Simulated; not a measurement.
Results of a calculation; reference values are marked as such.
Ionisation ladder of niobium, from Nb I to Nb XXII. Each ion is in the ground configuration listed by NIST, and IE = E(next ion) - E(this ion). Code: a radial shooting solver on a logarithmic mesh with Libxc functionals. Model: Dirac Kohn-Sham, BLYP, spin-unpolarised, spherical densities, finite nucleus; open shells fill j = l - 1/2 first; Fermi nuclear charge, rms radius 4.324 fm.

| species | configuration | E (hartree) | IE, Delta-SCF (eV) | -e(HOMO) (eV) | HOMO | <r> HOMO (bohr) | IE, NIST (eV) | kind | error (eV) |
|---|---|---|---|---|---|---|---|---|---|
| Nb I | [Kr] 4d4 5s1 | -3820.59776 | 6.641 | 2.939 | 4d3/2 | 2.22 | 6.759 | exp. | -0.118 |
| Nb II | [Kr] 4d4 | -3820.35371 | 14.029 | 9.293 | 4d3/2 | 2.07 | 14.320 | semi-emp. | -0.291 |
| Nb III | [Kr] 4d3 | -3819.83814 | 24.721 | 19.092 | 4d3/2 | 1.86 | 25.040 | semi-emp. | -0.319 |
| Nb IV | [Kr] 4d2 | -3818.92965 | 36.922 | 30.599 | 4d3/2 | 1.72 | 37.61 | exp. | -0.689 |
| Nb V | [Kr] 4d1 | -3817.57279 | 50.348 | 43.448 | 4d3/2 | 1.61 | 50.573 | exp. | -0.224 |
| Nb VI | [Kr] | -3815.72252 | 101.79 | 93.002 | 4p3/2 | 1.24 | 102.07 | semi-emp. | -0.3 |
| Nb VII | [Ar] 3d10 4s2 4p5 | -3811.98192 | 119.78 | 110.68 | 4p3/2 | 1.21 | 119.1 | exp. | +0.7 |
| Nb VIII | [Ar] 3d10 4s2 4p4 | -3807.58008 | 138.37 | 128.98 | 4p3/2 | 1.18 | 136 | theory | +2.4 |
| Nb IX | [Ar] 3d10 4s2 4p3 | -3802.49509 | 157.50 | 147.85 | 4p3/2 | 1.15 | 159 | semi-emp. | -1.7 |
| Nb X | [Ar] 3d10 4s2 4p2 | -3796.70692 | 180.29 | 170.24 | 4p1/2 | 1.11 | 180 | theory | +0.3 |
| Nb XI | [Ar] 3d10 4s2 4p1 | -3790.08123 | 200.69 | 190.42 | 4p1/2 | 1.09 | 200.3 | semi-emp. | +0.4 |
| Nb XII | [Ar] 3d10 4s2 | -3782.70618 | 248.36 | 237.47 | 4s1/2 | 1.02 | 246.1 | semi-emp. | +2.3 |
| Nb XIII | [Ar] 3d10 4s1 | -3773.57905 | 270.49 | 259.30 | 4s1/2 | 1.01 | 268.59 | exp. | +1.9 |
| Nb XIV | [Ar] 3d10 | -3763.63882 | 483.00 | 458.30 | 3d5/2 | 0.423 | 483 | semi-emp. | +0.5 |
| Nb XV | [Ar] 3d9 | -3745.88902 | 533.54 | 507.99 | 3d5/2 | 0.414 | 530 | theory | +3.5 |
| Nb XVI | [Ar] 3d8 | -3726.28173 | 585.77 | 559.38 | 3d5/2 | 0.405 | 581 | theory | +4.8 |
| Nb XVII | [Ar] 3d7 | -3704.75494 | 639.66 | 612.44 | 3d5/2 | 0.398 | 636 | theory | +3.7 |
| Nb XVIII | [Ar] 3d6 | -3681.24790 | 695.17 | 667.14 | 3d5/2 | 0.390 | 688 | theory | +7.2 |
| Nb XIX | [Ar] 3d5 | -3655.70102 | 752.26 | 723.45 | 3d5/2 | 0.383 | 758 | theory | -5.7 |
| Nb XX | [Ar] 3d4 | -3628.05582 | 814.98 | 785.23 | 3d3/2 | 0.374 | 816 | theory | -1.0 |
| Nb XXI | [Ar] 3d3 | -3598.10573 | 875.51 | 844.99 | 3d3/2 | 0.367 | 877 | theory | -1.5 |
| Nb XXII | [Ar] 3d2 | -3565.93138 | 937.54 | 906.28 | 3d3/2 | 0.361 | 940 | theory | -2.5 |

Reference values: NIST Atomic Spectra Database (exp. = measured, semi-emp. = semi-empirical, theory = theoretical value adopted there). Errors are taken from the NIST values before rounding. The ionisation energy per charge of the ion left behind rises most, in proportion, at Nb VI ([Kr]), from 10.070 to 16.964 eV. Against the entries that are not theoretical the mean signed error is -0.5 % and the largest -2.0 %. Spin polarisation and multiplet splitting are left out, so open shells lie too high by an amount that depends on their filling.

Beside tabulated values, note that spin-unpolarised runs miss the spin-polarisation part of the exchange energy of open shells.

Cost: 23 timed runs behind this took 0.1 to 0.17 s of wall time each (median 0.12 s), on one thread (processor not recorded).
